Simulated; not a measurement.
Input:

Input:
```yaml
crystal:
  periodic: [false, false, false]
  atoms:
    - {symbol: Ge, position_ang: [-0.00564895, 0.00110658, 0.44929983]}
    - {symbol: F, position_ang: [0.70485134, 1.19282022, -0.79296222]}
    - {symbol: F, position_ang: [-0.68476618, -1.19675475, -0.80454829]}
basis:
  gaussian:
    orbitals: STO-3G
total_charge: -1
magnetization: {spin_polarized: true, initial_magnetization: 1}
correlation: {method: fci, electrons: outside_noble_gas}
```

Question: Which total energy does the run end on?

Answer: -2247.69310 Eh (FCI/STO-3G). The basis has 28 functions.
